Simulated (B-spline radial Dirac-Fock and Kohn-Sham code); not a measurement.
**Subshell photoionisation cross sections of No²⁺ against photon energy**

System: No²⁺, configuration [Rn] 5f14.

Input of the calculation (task.json; shells as n, l, electrons):

```json
{"items": [{
  "Z": 102,
  "q": 2,
  "cfg": [[1, 0, 2], [2, 0, 2], [2, 1, 6], [3, 0, 2], [3, 1, 6], [3, 2, 10], [4, 0, 2], [4, 1, 6], [4, 2, 10], [4, 3, 14], [5, 0, 2], [5, 1, 6], [5, 2, 10], [5, 3, 14], [6, 0, 2], [6, 1, 6]],
  "A": 259,
  "rrms": 5.8989,
  "do": ["binding", "quiet", "photo", "scan"],
  "hv": [21.22, 85.3, 147.0, 200, 800, 2984.4, 8047.8, 15000, 16000.0, 16100.0, 17479.3, 21300.0, 27200.0, 27300.0, 36500.0, 59318.2]
}]}
```

Launch: `python xray_run.py task.json out`

Model: a relativistic central-field model (Hartree-Slater potential of the initial state, Latter tail, multipole expansion of the photon field, Dirac-Fock thresholds). Program: an atomic code on a B-spline grid. Values are in kb per electron; a dash marks an energy below the computed threshold. Values for outer subshells far above threshold carry numerical ripple of a few per cent.

```
hν (eV)  2p1/2    4d5/2     4f5/2    5p3/2     5d3/2
    200      –        –         –        –       232
    800      –        –       235     24.3      20.9
 2984.4      –     16.0      11.9     3.49      3.67
 8047.8      –     1.55     0.393    0.537     0.392
  15000      –    0.254    0.0343    0.137    0.0699
  16000      –    0.208    0.0264    0.118    0.0577
  16100      –    0.204    0.0257    0.116    0.0567
17479.3      –    0.157    0.0183   0.0958    0.0443
  21300      –   0.0829   0.00803   0.0595    0.0240
  27200      –   0.0366   0.00284   0.0321    0.0110
  27300      –   0.0362   0.00280   0.0318    0.0109
  36500   1.91   0.0133  0.000794   0.0150   0.00419
59318.2  0.557  0.00233  9.33e-05  0.00397  0.000794
```

At 59318.2 eV the multipoles beyond E1 give 12.2 % of 2p1/2, 36.4 % of 4d5/2, 52.8 % of 4f5/2, 17.2 % of 5p3/2, 33.4 % of 5d3/2.
